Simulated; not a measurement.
A geometry optimisation was started from the structure below. GeCl2(OH)2, start shape: seesaw, trans Cl/Cl.

```xyz
7

Ge    -0.2909    -0.5039     0.0000
Cl    -0.2909    -0.5039     2.1858
Cl    -0.2909    -0.5039    -2.1858
O      1.5405    -0.5039     0.0000
H      1.9504    -0.5039     0.8791
O     -1.2066     1.0822     0.0000
H     -1.4116     1.4372    -0.8791
```
Charge 0, spin multiplicity 1.

**Question.** Describe the outcome of relaxing it with PBE0/def2-TZVP, restricted.

**Answer.** After 24 energy evaluations the energy has fallen by 205.3 kJ/mol and the intended bonds are there, in a shape that is tetrahedral. The end point (C2): minimum.

Final geometry:
```xyz
7

Ge    -0.0633    -0.1097     0.0000
Cl    -0.8333    -1.1208     1.7138
Cl    -0.5540    -1.2820    -1.7139
O      1.6554     0.1170     0.1760
H      2.0745    -0.5955     0.6667
O     -0.7263     1.4921    -0.1761
H     -1.5529     1.4988    -0.6666
```

Bonds are judged by distance (1.2 times the sum of covalent radii, 1.32 for bridging hydrogen, 1.5 where pieces are held stiffly; atoms across a flat four-ring of two O, N, S or halogen bridges, and doubly bridged s-block atoms, are not joined).
